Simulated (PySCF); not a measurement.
C₆H₁₀O₃.
Numbering: `[CH3:1][C@H:2]([OH:3])[C:4](=[O:5])[O:6][CH:7]1[CH2:8][CH2:9]1`

Probes without a nucleus sit at each ring's centroid and 1 Å off its mean plane on both sides; NICS is minus the shielding there, NICSzz its component along the normal. Level: GIAO PBE0/pcSseg-1 (PySCF, non-relativistic, gas phase) on the GFN2-xTB geometry, one conformer.

Ring bond lengths (Å), with Mayer bond orders in brackets: C7–C8 1.497 (0.96), C8–C9 1.501 (0.97), C9–C7 1.493 (0.97).

Problem. What do the NICS probes read (ppm)?

Solution. 
```
    ring                                            type  NICS(0)  NICS(1), two faces  NICS(1)zz, two faces  rms pucker (Å)  centre to ring atoms, mean (Å)
C7–C8–C9  3-membered carbocycle; formal bonds all single    -39.7         -9.1 / -6.9         -23.7 / -17.1            0.00                            0.86
```

Problem. What can be read from them?

Solution. 
- C7–C8–C9: mean NICS(1)zz -20.4 ppm, shielded. C7, C8, C9 have four or more neighbours, so the value isn't read as a sign of a π ring current. The two faces differ by 6.6 ppm, so no symmetry operation interchanges them. NICS(0) lies 32 ppm below the mean NICS(1).

The values belong to the conformer `[CH3:1][C@H:2]([OH:3])[C:4](=[O:5])[O:6][CH:7]1[CH2:8][CH2:9]1`: C1–C2–C4–O5 103°, C2–C4–O6–C7 177°, C4–O6–C7–C8 130°, H–O3–C2–C1 -94°.

Time and hardware: the PBE0/pcSseg-1 NMR shielding run behind this (19 atoms in its input) took 1.9 min of wall time on one thread (processor not recorded).
